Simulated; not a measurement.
Coupled-cluster diagnostics for the cluster Pb₂O.

Geometry of the singlet (PBE0-D4/def2-TZVP):

```xyz
3

Pb   -1.223    2.143   -0.612
Pb    0.155   -0.272    0.078
O     1.068   -1.871    0.534
```

In the def2 sets Pb takes a core potential; there is no spin–orbit coupling. Correlated methods freeze 9 core orbitals; core or outer-core shells of Pb are correlated, in sets that lack core-valence functions. The geometry of the singlet was relaxed on an unsound state (restricted singlet whose occupied levels cross empty ones at other levels, untested at these). Another isomer (singlet) lies 2.19 eV lower at PBE0-D4/def2-TZVP; other spin states weren't run for this one.

**Question.** Estimate the CCSD(T) correlation energy, the shares of MP2 and (T), T1 and the reference's ⟨S²⟩ for: charge 0, singlet, own geometry in def2-TZVPP; and the rough time on 4 threads of Arm Neoverse V2 on a shared host.

**Answer.** 
```csv
state,basis,correlation (eV),MP2 share (%),(T) share (%),T1,⟨S²⟩ (pure),wall time,remarks
"charge 0, singlet, own geometry",def2-TZVPP,-27.581,103.6,4.1,0.031,0.00 (0.00),17 s,"large T1 (0.031), restricted SCF unstable"
```
Customary marks for T1 are 0.02 (closed shells), 0.045 (open shells) and about 0.05 (3d metals). T1 exceeds 0.02 in 1 of 1 rows and 0.045 in 0; the higher it lies, the less the single-reference result can be trusted.
